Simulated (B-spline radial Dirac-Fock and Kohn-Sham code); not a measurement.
## Form factor and incoherent scattering function of Sm⁵⁺

System: Sm⁵⁺, configuration [Xe] 4f3.

These are calculated numbers from a B-spline atomic structure program; the model is Dirac-Fock densities. f₀ is the Fourier transform of the spherical electron density, S the Waller-Hartree incoherent function, and s = sin θ/λ. The electron scattering factor follows from the Mott-Bethe formula f_e = 0.023934 Å⁻¹·(Z − f₀)/s².

```tsv
s (Å⁻¹)	f₀	S	f_e (Å)
0	57.000	0.000	–
0.06	56.210	0.790	38.491
0.07	55.932	1.061	29.637
0.09	55.264	1.695	19.904
0.1	54.877	2.052	17.048
0.12	54.010	2.829	13.280
0.15	52.509	4.101	10.096
0.17	51.405	4.988	8.774
0.21	49.037	6.786	7.035
0.25	46.577	8.558	5.906
0.29	44.142	10.274	5.082
0.35	40.706	12.718	4.160
0.41	37.638	14.960	3.469
0.49	34.118	17.570	2.779
0.58	30.780	20.052	2.221
0.69	27.327	22.707	1.743
0.82	23.927	25.588	1.355
0.98	20.663	28.842	1.030
1.16	18.037	32.087	0.782
1.38	15.798	35.375	0.581
1.64	13.717	38.343	0.430
1.96	11.381	41.067	0.315
2.33	9.015	43.505	0.234
```

f₀ starts at the number of electrons, 57, and has fallen to half at s ≈ 0.65 Å⁻¹. The sum of ⟨r²⟩ over the electrons is 30.32 bohr². For an ion f_e diverges as s goes to zero, because of the net charge.
